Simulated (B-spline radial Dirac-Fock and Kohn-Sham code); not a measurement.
## Radiative decay of the 2p3/2 hole in Sg⁴⁺

System: the Sg⁴⁺ ion in the configuration [Rn] 5f14 6d2 (predicted ground configuration).

The run's input, task.json:

```json
{"items": [{
  "Z": 106,
  "q": 4,
  "cfg": [[1, 0, 2], [2, 0, 2], [2, 1, 6], [3, 0, 2], [3, 1, 6], [3, 2, 10], [4, 0, 2], [4, 1, 6], [4, 2, 10], [4, 3, 14], [5, 0, 2], [5, 1, 6], [5, 2, 10], [5, 3, 14], [6, 0, 2], [6, 1, 6], [6, 2, 2]],
  "A": 269,
  "rrms": 5.9666,
  "do": ["binding", "quiet", "decay"],
  "holes": ["K", "L1", "L2", "L3", "M1", "M2", "M3", "M4", "M5", "N1", "N2", "N3", "N4", "N5", "N6", "N7"]
}]}
```

Run with: `python xray_run.py task.json out`

Level of theory: independent-particle radiative and Coulomb Auger rates from relativistic LDA hole-state orbitals, with Dirac-Fock energies; an atomic code on a B-spline grid.

```csv
line,multipole,energy (eV),width (meV),share (%)
L3-M1,E1,15189.2,383,5.54
L3-M2,E2,15665.6,5.17,0.0748
L3-M3,E2,17557.6,4.90,0.0709
L3-M4,E1,18281.7,511,7.39
L3-M5,E1,18623.4,4470,64.7
L3-N1,E1,21472.3,99.4,1.44
L3-N3,E2,22228.7,1.41,0.0204
L3-N4,E1,22578.2,108,1.56
L3-N5,E1,22668.8,1010,14.7
L3-N6,E2,23129.8,2.32,0.0335
L3-N7,E2,23155.1,12.5,0.181
L3-O1,E1,23315.6,28.4,0.410
L3-O4,E1,23699.6,24.6,0.355
L3-O5,E1,23720.6,231,3.34
L3-P1,E1,23823.7,6.26,0.0905
L3-O7,E2,23890.8,2.27,0.0328
L3-P5,E1,23922.8,5.39,0.0780
```

The listed lines hold 100.0 % of the radiative rate. The radiative width is 6.91 eV in the length form and 7.02 eV in the velocity form; the two differ because the transition energies are not eigenvalue differences of the potential that gave the orbitals.

Values without a named source are computed, but for edge energies of neutral atoms, which are taken from tables.
